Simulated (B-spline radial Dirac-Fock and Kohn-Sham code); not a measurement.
Model: Dirac-Fock energy differences between relaxed states, corrected for Breit and QED terms. Program: a B-spline atomic structure program. Free neutral atoms up to Cf, the lines Kα1, Kβ1, Lα1, Lβ1, Lβ2, Lγ1, Lℓ and Mα1 where both subshells are closed (so no Lα of most 3d metals and no Mα of most lanthanides); Na, Y were not searched.

**Question.** At Lα1 is computed at 11424.8 eV. Which of the searched lines of other elements lie within 109 eV and could overlap it in an energy-dispersive spectrum?

**Answer.** Au Lβ1 at 11441.6 eV (+17); Pa Lℓ at 11358.3 eV (-66).

**Question.** Cf Lα1 is computed at 15656.4 eV. Which of the searched lines of other elements lie within 134 eV and could overlap it in an energy-dispersive spectrum?

**Answer.** Th Lβ2 at 15618.8 eV (-38); Ac Lβ1 at 15710.4 eV (+54); Po Lγ1 at 15738.6 eV (+82); Zr Kα1 at 15773.4 eV (+117).
